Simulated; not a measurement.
Results of a calculation; reference values are marked as such.
Md20+, 81 electrons, occupied as [Hg] 5f1.

Code: a radial shooting solver on a logarithmic mesh with Libxc functionals. Model: Dirac Kohn-Sham, LB94 model potential, spin-unpolarised, spherical densities, finite nucleus; open shells fill j = l - 1/2 first; Fermi nuclear charge, rms radius 5.89 fm (estimated from 0.836 A^(1/3) + 0.57 fm).

Energy parts (eV):
part                   energy
kinetic            1263138.99
electron-nucleus  -2538162.24
Hartree             319163.27
(The LB94 potential has no energy functional, so no total or exchange-correlation energy is given.)

Orbitals (lengths in bohr, moments of r in powers of bohr; <r^-3> diverges for s and p1/2; r(max) is where P^2 peaks):
orbital  occ.  eigenvalue (eV)  <r^-3>    r(max)      <r>  small-component weight
1s1/2       2        -146668.7       -  0.006772  0.01180                1.59e-01
2s1/2       2        -28821.77       -   0.04178  0.04858                3.83e-02
2p1/2       2        -27966.83       -   0.02883  0.03867                3.87e-02
2p3/2       4        -21765.22   50140   0.03905  0.05022                3.12e-02
3s1/2       2        -7844.495       -    0.1187   0.1272                1.33e-02
3p1/2       2        -7437.666       -    0.1090   0.1186                1.33e-02
3p3/2       4        -5974.867   12970    0.1290   0.1391                1.11e-02
3d3/2       4        -5327.046    2332   0.09845   0.1193                1.10e-02
3d5/2       6        -5048.150    1687    0.1036   0.1252                1.05e-02
4s1/2       2        -2443.226       -    0.2631   0.2741                5.01e-03
4p1/2       2        -2252.051       -    0.2578   0.2705                4.93e-03
4p3/2       4        -1853.214    3597    0.2955   0.3094                4.08e-03
4d3/2       4        -1548.596   623.2    0.2820   0.3024                3.87e-03
4d5/2       6        -1477.907   436.8    0.2923   0.3134                3.68e-03
4f5/2       6        -1078.332   115.1    0.2425   0.2944                3.36e-03
4f7/2       8        -1058.328   106.2    0.2470   0.2996                3.28e-03
5s1/2       2        -907.4974       -    0.5287   0.5457                1.85e-03
5p1/2       2        -826.3151       -    0.5373   0.5582                1.76e-03
5p3/2       4        -714.1057    1016    0.6087   0.6310                1.44e-03
5d3/2       4        -591.4365   160.7    0.6356   0.6686                1.27e-03
5d5/2       6        -573.4540   112.0    0.6560   0.6892                1.21e-03
6s1/2       2        -449.5971       -    0.9978    1.002                7.40e-04
5f5/2       1        -427.5439   23.93    0.7114   0.7690                9.34e-04
5f7/2       0        -423.4465   22.11    0.7210   0.7784                9.15e-04

The highest occupied level is 5f5/2 at -427.54 eV. The density falls to 0.001 e/bohr^3 at r = 1.93 bohr. Summed over all electrons, <r^2> = 14.93 bohr^2, which gives a Langevin (diamagnetic) susceptibility term of -11.8 x 10^-6 cm^3/mol. The electron density at the nucleus is 1.331e+07 e/bohr^3. For comparison, the ionisation energy in NIST's Atomic Spectra Database is 438 eV (theoretical). In exact Kohn-Sham theory the highest level is minus the ionisation energy, but local and semilocal functionals leave it too shallow, through self-interaction and a potential that decays too fast; potentials with the right tail come closer.

Beside tabulated values, note that spin-unpolarised runs miss the spin-polarisation part of the exchange energy of open shells.

Time and hardware: the calculation behind this needed 0.27 s of wall time on one thread (processor not recorded).
